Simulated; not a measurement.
Values are calculated unless marked as measured or tabulated.
All-electron atom: Ra III in [Rn].

Level of theory: non-relativistic Kohn-Sham, PBE, spin-unpolarised, spherical densities, point nucleus; relativity is left out, which matters for an element this heavy (a radial shooting solver on a logarithmic mesh with Libxc functionals).

Energy parts (eV):
part                       energy
total                  -628519.26
kinetic                 628386.42
electron-nucleus      -1491044.42
Hartree                 245158.39
exchange-correlation    -11019.65

Orbitals (lengths in bohr, moments of r in powers of bohr; r(90%) holds 90 % of the orbital's charge):
| orbital | occ. | eigenvalue (eV) | r(90%) |
|---|---|---|---|
| 1s | 2 | -91573.55 | 0.0305 |
| 2s | 2 | -15722.77 | 0.110 |
| 2p | 6 | -15185.54 | 0.0980 |
| 3s | 2 | -3894.363 | 0.262 |
| 3p | 6 | -3634.463 | 0.254 |
| 3d | 10 | -3149.128 | 0.229 |
| 4s | 2 | -952.2727 | 0.553 |
| 4p | 6 | -834.5918 | 0.560 |
| 4d | 10 | -615.9734 | 0.572 |
| 4f | 14 | -315.4107 | 0.592 |
| 5s | 2 | -205.8859 | 1.16 |
| 5p | 6 | -162.4541 | 1.23 |
| 5d | 10 | -88.0909 | 1.44 |
| 6s | 2 | -39.6975 | 2.66 |
| 6p | 6 | -28.3002 | 3.04 |

The highest occupied level is 6p at -28.300 eV. For comparison, the ionisation energy in NIST's Atomic Spectra Database is 31 eV (theoretical). In exact Kohn-Sham theory the highest level is minus the ionisation energy, but local and semilocal functionals leave it too shallow, through self-interaction and a potential that decays too fast; potentials with the right tail come closer.

Run time: the run behind this needed 0.17 s of wall time on one thread (processor not recorded).
